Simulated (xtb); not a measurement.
C6H12BO2, charge +1, singlet, at a GFN2-xTB geometry (a state made from the parent by changing its charge). Base run: GFN2-xTB run with xtb.

xtb was given this input:
```
$ xtb mol.xyz --gfn 2 --chrg 1 --json

# file mol.xyz
21

C      1.49202579     1.21349012    -0.64470143
C      0.79342459    -0.05676484    -0.21146057
C      1.32126196    -1.26917907    -0.93992452
O      1.20805843    -0.24802578     1.26640390
B      0.08172798     0.01706875     1.77838249
O     -1.08704255     0.27329974     1.36687474
C     -0.80952369     0.05340257    -0.13885228
C     -1.54379516    -1.22430206    -0.48178847
C     -1.40301144     1.25210583    -0.83892589
H      2.56542186     1.08621440    -0.52444815
H      1.18631217     2.06958749    -0.04996221
H      1.28877669     1.41363096    -1.69324165
H      0.93776721    -2.19915933    -0.53375553
H      2.40548611    -1.28784483    -0.86298552
H      1.05365341    -1.20402808    -1.99174852
H     -2.60175074    -1.09380162    -0.26606015
H     -1.43738874    -1.44466833    -1.54052334
H     -1.18407259    -2.06911976     0.09869495
H     -0.98470160     2.18935716    -0.48752644
H     -1.23293681     1.16658505    -1.90941809
H     -2.47562624     1.27319618    -0.66324802
```

Variants of this job, named by their change:

| change | ΔE vs base (mEh) | HOMO-LUMO gap (eV) | G_solv (kcal/mol) | SCF cycles |
|---|---|---|---|---|
| base | 0.000 | 2.99 | - | 11 |
| file = coord | 0.000 | 2.99 | - | 11 |
| etemp = 5000 | -3.058 | 3.19 | - | 11 |
| acc = 1000 | 0.004 | 2.98 | - | 7 |
| alpb = dmso | -78.722 | 2.90 | -49.66 | 11 |
| alpb = acetone | -75.924 | 2.92 | -47.81 | 11 |
| acc = 0.0001 | 0.000 | 2.99 | - | 18 |

ALPB and GBSA are two models with their own fitted parameters for each solvent, which aren't always the measured dielectric constant.
